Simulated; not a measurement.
The aim was a calculation of Cl4Ti (SMILES [Cl][Ti]([Cl])([Cl])[Cl]), singlet, geometry from GFN2-xTB (such geometries of metal compounds can be far from the true shape) with PBE/6-31G run with an electronic-structure code.

The input:
Input:
```yaml
crystal:
  periodic: [false, false, false]
  atoms:
    - {symbol: Ti, position_ang: [-0.00000000, -0.00000000, -0.00000000]}
    - {symbol: Cl, position_ang: [1.68598647, -0.53254751, -1.15362652]}
    - {symbol: Cl, position_ang: [0.61270013, 0.47649048, 1.96330506]}
    - {symbol: Cl, position_ang: [-0.94593491, 1.67582411, -0.86823504]}
    - {symbol: Cl, position_ang: [-1.35275169, -1.61976707, 0.05855650]}
basis:
  gaussian:
    orbitals: 6-31G
hamiltonian:
  xc: pbe
total_charge: 0.5
```

What the program printed (banner, timings and long lists left out):

```
Error: invalid value for `total_charge`: a molecule in open space takes a whole number
```

**Question.** Find the mistake and give the fix.

**Answer.** The charge isn't a whole number. The program stops before any SCF cycle: `Error: invalid value for 'total_charge': a molecule in open space takes a whole number`. Mend: a whole number.
```diff
   xc: pbe
-total_charge: 0.5
```
The mended run converges to -2689.39399 Eh.
